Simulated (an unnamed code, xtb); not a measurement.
Molecule: LuF (charge 0, singlet). SMILES: [F][Lu]

Atoms: Lu1, F2. Bonds: Lu1-F2.

Optimised bond lengths (Å) and angles (degrees) at several levels: GFN-FF with xtb; GFN1-xTB with xtb; GFN2-xTB with xtb; PBE/def2-TZVP with the unnamed code; r2SCAN/def2-TZVP with the unnamed code.

```csv
coordinate,GFN-FF,GFN1-xTB,GFN2-xTB,PBE/def2-TZVP,r2SCAN/def2-TZVP
Lu1-F2,2.023,1.891,?,1.913,1.898
```

### Question
What belongs in the gaps?

### Answer

- Lu1-F2, GFN2-xTB: 2.007
